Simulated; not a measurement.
Results of a calculation; reference values are marked as such.
The actinium ion Ac46+, configuration [Kr] 4d7. Level of theory: non-relativistic Kohn-Sham, LDA (Slater exchange, Perdew-Wang correlation), spin-unpolarised, spherical densities, point nucleus; relativity is left out, which matters for an element this heavy (a radial shooting solver on a logarithmic mesh with Libxc functionals).

Unscreened Slater integrals over Kohn-Sham orbitals (cm^-1).

F0(4d,4d): 592790
F2(4d,4d): 302750
F4(4d,4d): 206540
F0(4d,4p): 580190
F2(4d,4p): 296750
G1(4d,4p): 358570
G3(4d,4p): 232540
F0(4d,4s): 575980
G2(4d,4s): 272570
F0(4d,3d): 757530
F2(4d,3d): 226980
F4(4d,3d): 114470
G0(4d,3d): 70227
G2(4d,3d): 90852
G4(4d,3d): 72185
F0(4p,4p): 570510
F2(4p,4p): 297960
F0(4p,4s): 566620
G1(4p,4s): 380860
F0(4p,3d): 726190
F2(4p,3d): 204410
G1(4p,3d): 65578
G3(4p,3d): 66177
F0(4s,4s): 563220
F0(4s,3d): 714590
G2(4s,3d): 61830
F0(3d,3d): 1373300
F2(3d,3d): 707950
F4(3d,3d): 457420

Derived for the open shells (J is the average intra-shell exchange parameter used in DFT+U). 4d: Racah B = F2/49 - 5 F4/441 = 3837 cm^-1, C = 35 F4/441 = 16390 cm^-1, C/B = 4.27, F4/F2 = 0.682, J = (F2 + F4)/14 = 36380 cm^-1.

Timing: the run behind this took 0.11 s of wall time on one thread (processor not recorded).
